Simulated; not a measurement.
The first iterations of a band of C₂H₁₀S₂Si₂ (16 atoms, charge 0, multiplicity 1).

All numbers below come from an electronic-structure code, RKS revPBE/STO-3G.

```
movable images  : 5
climbing image  : yes
spring          : 5.0 eV/Å²
optimiser       : quadratic models (default)
start path      : through a guess of the saddle point
force threshold : 0.05 eV/Å
iteration limit : 57
end points      : relaxed
```

Image 0:

```xyz
16
Properties=species:S:1:pos:R:3
Si 1.461 -1.817 -0.577
C 1.083 0.048 -0.633
C -0.126 0.533 0.255
Si -1.823 -0.130 -0.331
S -0.057 2.416 0.279
S -1.228 2.848 1.983
H 0.444 -2.584 -1.285
H 2.751 -2.062 -1.209
H 1.519 -2.276 0.806
H 0.913 0.352 -1.687
H 1.997 0.587 -0.305
H 0.053 0.184 1.299
H -1.980 0.109 -1.760
H -1.939 -1.563 -0.078
H -2.894 0.549 0.386
H -0.198 2.784 2.901
```

Image 6:

```xyz
16
Properties=species:S:1:pos:R:3
Si 1.481 -1.580 -0.422
C 0.807 0.188 -0.225
C -0.603 0.319 0.464
Si -2.051 -0.364 -0.583
S -1.034 2.094 0.880
S 0.573 2.644 2.141
H 0.772 -2.304 -1.469
H 2.894 -1.519 -0.780
H 1.346 -2.314 0.830
H 0.790 0.690 -1.214
H 1.534 0.755 0.398
H -0.573 -0.256 1.418
H -2.057 0.258 -1.901
H -1.918 -1.807 -0.742
H -3.319 -0.086 0.081
H 1.337 3.260 1.168
```

| iteration | highest image above the first end (eV) | largest band force component (eV/Å) |
| --- | --- | --- |
| 1 | 2.498 | 11.229 |
| 2 | 0.294 | 3.290 |

**Question.** Does the band converge within its limit, and where does its top end?

**Answer.** The forces met the threshold. It ended after 8 iterations with the highest image 0.016 eV above the first end. A vibrational analysis at the climbing image gives no mode beyond 40i cm⁻¹: the surface is too flat there to confirm a saddle point. Limits of this set-up: minimal basis.

Time of the run: 2.9 min on 1 thread of Arm Neoverse V2 (shared host), peak memory 0.11 GiB.
